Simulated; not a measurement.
Program: an electronic-structure code.

input.yaml

```yaml
crystal:
  lattice:
    - [6.979532, 0.0, 0.0]
    - [0.0, 6.979532, 0.0]
    - [0.0, 0.0, 6.979532]
  atoms:
    - { symbol: F, position: [0.48745006, 0.13788267, 0.26944288] }
    - { symbol: H, position: [0.39543667, 0.08055578, 0.19202778] }
    - { symbol: F, position: [0.57505111, 0.46851861, 0.57631902] }
    - { symbol: H, position: [0.64735047, 0.52105591, 0.47642658] }
    - { symbol: F, position: [0.18400409, 0.41056853, 0.38511783] }
    - { symbol: H, position: [0.19002574, 0.48852413, 0.27790569] }
    - { symbol: F, position: [0.70293914, 0.57641909, 0.25767396] }
    - { symbol: H, position: [0.58888209, 0.60818728, 0.19990173] }
    - { symbol: F, position: [0.89520025, 0.18851247, 0.3833255] }
    - { symbol: H, position: [0.99060553, 0.28739741, 0.38484716] }
    - { symbol: F, position: [0.92672558, 0.83777002, 1.01310259] }
    - { symbol: H, position: [0.96075917, 0.8763297, 0.88173561] }
    - { symbol: F, position: [0.21088818, 0.05266821, 0.06012195] }
    - { symbol: H, position: [0.11410904, -0.03496402, 0.08723072] }
    - { symbol: F, position: [0.36541854, 0.62869484, 1.11690881] }
    - { symbol: H, position: [0.37604418, 0.661386, 0.97939122] }
    - { symbol: F, position: [0.88054348, 0.95818452, 0.66124937] }
    - { symbol: H, position: [0.89493444, 1.05070627, 0.55753664] }
    - { symbol: F, position: [0.39286927, 0.67921681, 0.76714077] }
    - { symbol: H, position: [0.47866511, 0.589799, 0.69643105] }
basis:
  ecutwfc: 420.0
kpoints:
  mp_grid: { grid: [1, 1, 1] }
hamiltonian:
  xc: pbe
scf:
  occupations: { method: fermi_dirac, width: 0.05 }
  lower_state_search: "off"
  max_iter: 79
md:
  timestep: 0.5
  n_steps: 25
  ensemble: nve
  temperature: 300.0
  initial_velocities: maxwell_boltzmann
  seed: 162760
  friction: 0.02
  temperature_schedule: [{ n_steps: 10, end_temperature: 100.0 }]
```

Run as:

```bash
$ dft run input.yaml --threads 1 --pin off --max-ram 3072MiB --backend cpu --events-out ev --progress --plain --runs-dir out
```

Does this input run?

The program refused the input.

```
Error: invalid value for `md.friction`: only applies to ensemble: nvt_langevin or npt_langevin — drop it or switch ensemble
```

Run time: the PBE dynamics run behind this (20 atoms in its input) lasted 0.02 s of wall time on one thread of Arm Neoverse V2. The host was shared, and the program was a development build.
